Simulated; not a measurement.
Values are calculated unless marked as measured or tabulated.
The californium ion Cf40+, configuration [Kr] 4d10 4f12.

Code: a radial shooting solver on a logarithmic mesh with Libxc functionals. Model: non-relativistic Kohn-Sham, TPSS, spin-polarised, spherical densities, point nucleus; open shells are filled with parallel spins first (spin-orbit coupling, left out, can overturn this in heavy ions); meta-GGA in the generalised Kohn-Sham scheme; relativity is left out, which matters for an element this heavy.

Energy parts (hartree):
part                       energy
total                 -28977.1483
kinetic                28973.4464
electron-nucleus      -65537.0296
Hartree                 8011.5300
exchange-correlation    -425.0951

Orbitals (lengths in bohr, moments of r in powers of bohr; r(max) is where P^2 peaks):
[
 {"orbital": "1s up", "occ.": "1", "eigenvalue (hartree)": "-4264.704", "r(max)": "0.01024"},
 {"orbital": "1s down", "occ.": "1", "eigenvalue (hartree)": "-4264.704", "r(max)": "0.01024"},
 {"orbital": "2s up", "occ.": "1", "eigenvalue (hartree)": "-792.2291", "r(max)": "0.05529"},
 {"orbital": "2s down", "occ.": "1", "eigenvalue (hartree)": "-792.2239", "r(max)": "0.05529"},
 {"orbital": "2p up", "occ.": "3", "eigenvalue (hartree)": "-769.7070", "r(max)": "0.04277"},
 {"orbital": "2p down", "occ.": "3", "eigenvalue (hartree)": "-769.7038", "r(max)": "0.04277"},
 {"orbital": "3s up", "occ.": "1", "eigenvalue (hartree)": "-241.5039", "r(max)": "0.1486"},
 {"orbital": "3s down", "occ.": "1", "eigenvalue (hartree)": "-241.3664", "r(max)": "0.1486"},
 {"orbital": "3p up", "occ.": "3", "eigenvalue (hartree)": "-230.4113", "r(max)": "0.1390"},
 {"orbital": "3p down", "occ.": "3", "eigenvalue (hartree)": "-230.2876", "r(max)": "0.1390"},
 {"orbital": "3d up", "occ.": "5", "eigenvalue (hartree)": "-209.8215", "r(max)": "0.1081"},
 {"orbital": "3d down", "occ.": "5", "eigenvalue (hartree)": "-209.7330", "r(max)": "0.1080"},
 {"orbital": "4s up", "occ.": "1", "eigenvalue (hartree)": "-97.80153", "r(max)": "0.3176"},
 {"orbital": "4s down", "occ.": "1", "eigenvalue (hartree)": "-97.67214", "r(max)": "0.3176"},
 {"orbital": "4p up", "occ.": "3", "eigenvalue (hartree)": "-92.53182", "r(max)": "0.3132"},
 {"orbital": "4p down", "occ.": "3", "eigenvalue (hartree)": "-92.39909", "r(max)": "0.3132"},
 {"orbital": "4d up", "occ.": "5", "eigenvalue (hartree)": "-82.77229", "r(max)": "0.2986"},
 {"orbital": "4d down", "occ.": "5", "eigenvalue (hartree)": "-82.62856", "r(max)": "0.2987"},
 {"orbital": "4f up", "occ.": "7", "eigenvalue (hartree)": "-69.40986", "r(max)": "0.2468"},
 {"orbital": "4f down", "occ.": "5", "eigenvalue (hartree)": "-69.23527", "r(max)": "0.2470"}
]

The highest occupied level is 4f down at -1884.0 eV. The electron density at the nucleus is 6.8e+05 e/bohr^3. The density falls to 0.001 e/bohr^3 at r = 0.97 bohr. For comparison, the ionisation energy in NIST's Atomic Spectra Database is 1790 eV (theoretical). In exact Kohn-Sham theory the highest level is minus the ionisation energy, but local and semilocal functionals leave it too shallow, through self-interaction and a potential that decays too fast; potentials with the right tail come closer. Spin moment in Bohr magnetons: 2. Virial ratio -V/T = 2.00013. Summed over all electrons, <r^2> = 3.728 bohr^2, which gives a Langevin (diamagnetic) susceptibility term of -2.95 x 10^-6 cm^3/mol. The spin density at the nucleus is -4.006 e/bohr^3 (1s 0.008, 2s -0.992, 3s -7.525, 4s 4.503).

Time and hardware: the run behind this took 0.14 s of wall time on one thread (processor not recorded).
